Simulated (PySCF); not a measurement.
Isomers of C2H8N2Si2. Method: PySCF 2.14.0, PBE0-D3(BJ)/def2-SVP geometry optimisation, gas phase. One conformer each; no zero-point energy, no entropy. No frequencies were run at this level. Point groups hold within 0.08 Å.

Question: Rank from lowest to highest electronic energy at this level (kcal/mol).
A. `[CH2:1]=[CH:2][SiH:3]1[NH:4][SiH2:5][NH:6]1` with C1–C2–Si3–N4 4°
B. `[CH2:1]=[CH:2][N:3]1[SiH2:4][NH:5][SiH2:6]1` with C1–C2–N3–Si4 180°
C. `[CH:1]#[C:2][SiH2:3][NH:4][SiH2:5][NH2:6]` with C2–Si3–N4–Si5 70°, Si3–N4–Si5–N6 -18°, N4–Si5–N6–H -61° and 137°
D. `[N:1]#[C:2][CH2:3][SiH2:4][SiH2:5][NH2:6]` with C2–C3–Si4–Si5 -59°, C3–Si4–Si5–N6 5°, Si4–Si5–N6–H 58° and -162°

Answer: A (0.0), B (5.9), C (33.9), D (33.9).

As drawn, the lowest has a four-membered ring and a C=C bond outside aromatic rings, which the highest lacks; the highest has a C≡N group and an Si–Si bond, which the lowest lacks. Neighbours under 2.5 kcal/mol apart (C#C[SiH2]N[SiH2]N and N#CC[SiH2][SiH2]N) can change places with a better method, another conformer or zero-point energy.

| SMILES | E (Eh) | E rel (kcal/mol) | dipole (D) | point group | A, B, C (MHz) |
| --- | --- | --- | --- | --- | --- |
| C=C[SiH]1N[SiH2]N1 | -768.79570 | 0.0 | 0.63 | C1 | 4778, 1612, 1473 |
| C=CN1[SiH2]N[SiH2]1 | -768.78623 | 5.9 | 1.84 | Cs | 4148, 1910, 1349 |
| C#C[SiH2]N[SiH2]N | -768.74170 | 33.9 | 1.26 | C1 | 3471, 1505, 1179 |
| N#CC[SiH2][SiH2]N | -768.74169 | 33.9 | 2.54 | C1 | 2748, 1756, 1200 |

Q: How do the relative energies change in single points at KT2/pcSseg-2 (no added dispersion term) on the same geometries?

A: 
| SMILES | PBE0-D3(BJ)/def2-SVP (kcal/mol) | KT2/pcSseg-2 (kcal/mol) | shift |
| --- | --- | --- | --- |
| C=C[SiH]1N[SiH2]N1 | 0.0 | 0.0 | 0.0 |
| C=CN1[SiH2]N[SiH2]1 | 5.9 | 9.4 | +3.5 |
| C#C[SiH2]N[SiH2]N | 33.9 | 37.0 | +3.1 |
| N#CC[SiH2][SiH2]N | 33.9 | 43.3 | +9.4 |

Each column counts from its own lowest isomer. The order is unchanged; the largest shift is 9.4 kcal/mol.

Wall-clock times with 14 atoms in the input: PBE0-D3(BJ)/def2-SVP geometry optimisation (4 runs), 47 s to 1.7 min each; KT2/pcSseg-2 NMR shielding (4 runs), 58 to 82 s each. They ran on one thread of Arm Neoverse V1 or Arm Neoverse V2. Each time covers all that its run computed. The hosts were shared, so the times are rough.
